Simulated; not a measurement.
Te2+, configuration [Kr] 4d10 5s2 5p2. Calculated with a radial shooting solver on a logarithmic mesh with Libxc functionals: scalar-relativistic Kohn-Sham, BLYP, spin-unpolarised, spherical densities, finite nucleus; Fermi nuclear charge, rms radius 4.7423 fm.

Local quantities along the radius. ELF = 1/(1 + alpha^2) is the electron localisation function; alpha = (tau - tau_W)/tau_unif compares the Pauli kinetic energy density with that of the uniform gas; r v_xc is r times the local exchange-correlation potential (hartree bohr); 4 pi r^2 rho is in e/bohr; -r V(r) is the screened charge that the Kohn-Sham potential presents (atomic units). tau is taken from the large components.

r (bohr)	ELF	alpha	r v_xc	4 pi r^2 rho	-r V(r)
0.001115	0.999	0.02331	-0.1056	2.196	51.75
0.001476	0.999	0.02353	-0.1192	3.552	51.66
0.001968	0.999	0.02443	-0.1384	5.748	51.52
0.002625	0.999	0.02625	-0.1638	9.145	51.34
0.003473	0.999	0.02931	-0.1952	14.05	51.11
0.004632	0.999	0.03455	-0.2351	21.22	50.80
0.006129	0.998	0.04311	-0.2811	30.48	50.40
0.008175	0.997	0.05865	-0.3350	42.00	49.86
0.01082	0.992	0.08727	-0.3909	53.72	49.18
0.01443	0.978	0.1487	-0.4470	63.45	48.29
0.01924	0.922	0.2912	-0.4942	67.44	47.17
0.02546	0.724	0.6180	-0.5259	64.64	45.80
0.03395	0.403	1.216	-0.5476	59.27	44.07
0.04493	0.328	1.432	-0.5887	60.59	42.03
0.05992	0.543	0.9177	-0.7143	73.37	39.57
0.07992	0.742	0.5891	-0.8456	86.21	36.69
0.1057	0.684	0.6800	-0.8978	81.25	33.47
0.141	0.374	1.294	-0.8849	64.42	29.78
0.1866	0.398	1.229	-0.9670	63.45	25.96
0.2489	0.713	0.6340	-1.168	72.50	21.99
0.332	0.720	0.6243	-1.165	55.95	18.09
0.4392	0.263	1.676	-0.9870	28.55	14.54
0.5858	0.386	1.260	-1.043	23.94	11.24
0.7751	0.762	0.5581	-1.244	26.24	8.437
1.034	0.642	0.7460	-1.158	16.75	6.075
1.368	0.323	1.447	-0.9740	7.462	4.531
1.824	0.347	1.371	-0.8732	3.683	3.580
2.433	0.608	0.8038	-0.7843	1.896	3.019
3.22	0.471	1.061	-0.6246	0.6400	2.675
4.294	0.092	3.133	-0.4850	0.1037	2.490
5.682	0.004	16.52	-0.2656	0.007146	2.266
7.578	0.000	192.2	-0.1521	0.0001367	2.152

On this mesh the ELF has minima near r = 0.039, 0.16, 0.51, 1.6 bohr, which separate the shells, and maxima near 0.092 (0.75), 0.29 (0.77), 0.78 (0.76), 2.4 (0.61).

The calculation behind this took 0.11 s (wall time) on one thread of Arm Neoverse V2. The host was shared with other jobs.
